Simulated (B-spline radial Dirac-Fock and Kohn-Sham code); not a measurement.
**The M5 (3d5/2) hole of berkelium ions: width and yield against charge**

Model: independent-particle radiative and Coulomb Auger rates from relativistic LDA hole-state orbitals, with Dirac-Fock energies. Program: a B-spline atomic structure program. Tabulated ground configurations, configuration averages; single configurations, so decays that open only by mixing (as 1s 2s² with 1s 2p² in Be-like ions) are missing and such tiny yields are far too low.

| ion | configuration | radiative (eV) | non-radiative (eV) | yield |
| --- | --- | --- | --- | --- |
| Bk | [Rn] 5f9 7s2 | 0.238 | 4.06 | 0.0555 |
| Bk⁺ | [Rn] 5f9 7s1 | 0.239 | 4.06 | 0.0555 |
| Bk²⁺ | [Rn] 5f9 | 0.239 | 4.06 | 0.0555 |
| Bk³⁺ | [Rn] 5f8 | 0.238 | 4.05 | 0.0554 |
| Bk⁴⁺ | [Rn] 5f7 | 0.237 | 4.05 | 0.0553 |
| Bk⁵⁺ | [Rn] 5f6 | 0.236 | 4.04 | 0.0552 |
| Bk⁶⁺ | [Rn] 5f5 | 0.235 | 4.03 | 0.0551 |
| Bk⁷⁺ | [Rn] 5f4 | 0.234 | 4.02 | 0.0550 |

Values without a named source are computed, but for edge energies of neutral atoms, which are taken from tables.
